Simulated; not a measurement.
Initial-state core-level shifts of neutral mendelevium when its valence configuration changes from [Rn] 5f13 7s2. All-electron calculation, Dirac Kohn-Sham, PBE, spin-unpolarised, spherical densities, finite nucleus; open shells fill j = l - 1/2 first; Fermi nuclear charge, rms radius 5.89 fm (estimated from 0.836 A^(1/3) + 0.57 fm). Program: a radial shooting solver on a logarithmic mesh with Libxc functionals. Shifts are changes of the shell-averaged eigenvalues in eV (positive: less bound); the change of the density at the nucleus, which sets a Mossbauer isomer shift, is in e/bohr^3, on a base of 1.328e+07.

valence                1s       4p       4d       5p  density at nucleus
5f12 6d1 7s2       -5.252   -5.817   -5.816   -5.688                +286
5f13 7s1 7p1       -1.376   -1.354   -1.354   -1.359                -232
5f13 6d1 7s1       -0.007   +0.032   +0.033   +0.048                -275
5f11 6d2 7s2      -10.465  -11.686  -11.682  -11.332                +583
5f13.5 7s1 7p0.5   +1.942   +2.210   +2.212   +2.188                -363
5f12.5 7s2 7p0.5   -3.661   -3.941   -3.942   -3.901                +190
5f13 7s1.5 7p0.5   -0.711   -0.699   -0.699   -0.702                -111
5f13 7p2           -2.609   -2.566   -2.566   -2.577                -499
5f13 6d2           -0.123   -0.045   -0.042   -0.014                -544

Run times: 10 timed runs behind this took 0.21 to 0.28 s of wall time each (median 0.23 s), on one thread (processor not recorded).
